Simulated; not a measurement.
Hs+, 107 electrons, occupied as [Rn] 5f14 6d5 7s2 (the NIST ground configuration).

All-electron calculation, scalar-relativistic Kohn-Sham, r2SCAN, spin-unpolarised, spherical densities, finite nucleus; meta-GGA in the generalised Kohn-Sham scheme; Fermi nuclear charge, rms radius 5.97 fm (estimated from 0.836 A^(1/3) + 0.57 fm). Program: a radial shooting solver on a logarithmic mesh with Libxc functionals.

Energy parts (eV):
| part | energy |
|---|---|
| total | -1157304.58 |
| kinetic | 1486509.81 |
| electron-nucleus | -3042802.11 |
| Hartree | 416286.19 |
| exchange-correlation | -17298.48 |

Orbitals (lengths in bohr, moments of r in powers of bohr; <r^-3> diverges for s and p1/2; r(max) is where P^2 peaks; r(90%) holds 90 % of the orbital's charge):
orbital  occ.  eigenvalue (eV)  <r^-3>       <r^4>  r(90%)    r(max)
1s          2        -174311.4       -   7.846e-08  0.0199  0.005801
2s          2        -34905.97       -   9.792e-06  0.0696   0.03681
2p          6        -26893.41   97510  0.00001108  0.0717   0.03346
3s          2        -9279.998       -   0.0003462   0.169    0.1059
3p          6        -7124.750   25300   0.0004874   0.185    0.1132
3d         10        -5708.170    2336   0.0003899   0.175   0.09364
4s          2        -2606.607       -    0.006515   0.350    0.2348
4p          6        -1906.640    7229     0.01015   0.391    0.2595
4d         10        -1364.550   626.9     0.01239   0.413    0.2621
4f         14        -846.5975   146.3     0.01165   0.408    0.2222
5s          2        -654.6212       -     0.09921   0.688    0.4718
5p          6        -426.2520    1970      0.1756   0.794    0.5352
5d         10        -232.4179   149.2      0.3125   0.920    0.5903
5f         14         -53.8818   23.44       1.006    1.22    0.6684
6s          2        -116.4614       -       1.973    1.45    0.9553
6p          6         -58.3020   353.5       5.191    1.85     1.160
6d          5         -14.2894   13.73       33.66    2.97     1.564
7s          2         -15.9304       -       84.69    3.74     2.285

The highest occupied level is 6d at -14.289 eV. Summed over all electrons, <r^2> = 71.52 bohr^2, which gives a Langevin (diamagnetic) susceptibility term of -56.6 x 10^-6 cm^3/mol. The electron density at the nucleus is 2.82e+07 e/bohr^3 (large components only).

Timing: the calculation behind this needed 0.24 s on one thread (processor not recorded).
